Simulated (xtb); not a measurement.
xtb input:

```bash
xtb mol.xyz --gfn 2 --sp --chrg -1 --uhf 0
```
mol.xyz:
```
8

C     -2.42378440     0.00527456     0.16041090
C     -1.07798555     0.30311103     0.19688414
C      0.02692804    -0.53967825     0.33311347
Cl     1.62681265     0.10845838    -0.28493447
H     -3.16491006     0.78839470     0.26682218
H     -2.78352010    -1.01914476     0.18235962
H     -0.82792627     1.36565531     0.17773636
H     -0.03040735    -1.59094188     0.07451663
```

Task: What final total energy does it print?

Result: -13.13337 Eh (GFN2-xTB).

It need not be the lowest isomer of its formula. Whether it binds its extra electron was not tested at this geometry.
